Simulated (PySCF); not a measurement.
# SMILES N#[C][Tc](<-[C-]#[O+])(<-[C-]#[O+])(<-[C-]#[O+])(<-[C-]#[O+])<-[C-]#[O+], C$_{6}$NO$_{5}$Tc: shieldings with and without spin–orbit coupling

Bonds: Tc1-C2 2.101 Å, Tc1-C4 1.972 Å, Tc1-C6 1.997 Å, Tc1-C8 1.996 Å, Tc1-C10 1.996 Å, Tc1-C12 1.997 Å, C2-N3 1.163 Å, C4-O5 1.141 Å, C6-O7 1.135 Å, C8-O9 1.135 Å, C10-O11 1.135 Å, C12-O13 1.135 Å.

Calculated values (PySCF integrals, density fitting): GIAO shieldings, PBE0/pcSseg-1 (x2c-TZVPall-2c with s functions decontracted on Tc), gas phase, Gaussian nuclear model, structure from PBE0-D3(BJ)/def2-SVP.

Equivalent atoms are averaged.

Isotropic shieldings, scalar-relativistic X2C:
```tsv
atoms	σ (ppm)
Tc1	714
O5	-86.4
O7/O9/O11/O13	-92.2
N3	-119.7
C2	59.9
C4	-28.3
C6/C8/C10/C12	-28.0
```

Question: Give the shieldings of the two-component calculation and the changes.

Answer: 
| atoms | place against the nearest atom past Zn | spin change | σ, full (ppm) |
| --- | --- | --- | --- |
| Tc1 | itself | +488 | 1202 |
| O5 | 2 bonds away | +0.8 | -85.6 |
| O7/O9/O11/O13 | 2 bonds away | +1.1 | -91.1 |
| N3 | 2 bonds away | +0.7 | -118.9 |
| C2 | bonded | +9.4 | 69.3 |
| C4 | bonded | +8.2 | -20.1 |
| C6/C8/C10/C12 | bonded | +8.2 | -19.8 |

Spin change: spin–orbit X2C less spin-free X2C; at a heavy nucleus it also holds the spin-dependent field terms, which shield all compounds of the element alike (a few ppm at F already). Among H and C the largest spin change is at C2 (bonded): shielded by 9.4 ppm, so its chemical shift falls against a spin-free estimate.

Question: How much does spin–orbit coupling lower the total energy, and what happens to the HOMO–LUMO gap?

Answer: With screened-nuclear spin–orbit coupling the energy falls by 8.4 eV, nearly all of it in the cores of the heavy atoms; the gap goes from 5.80 to 5.78 eV.

Time and hardware: of two timed runs behind this (inputs of 13 atoms), the shorter needed 3 min of wall time and the longer 9.5 min, on one thread of Intel Xeon Platinum 8488C. The hosts were shared, so the times are rough.
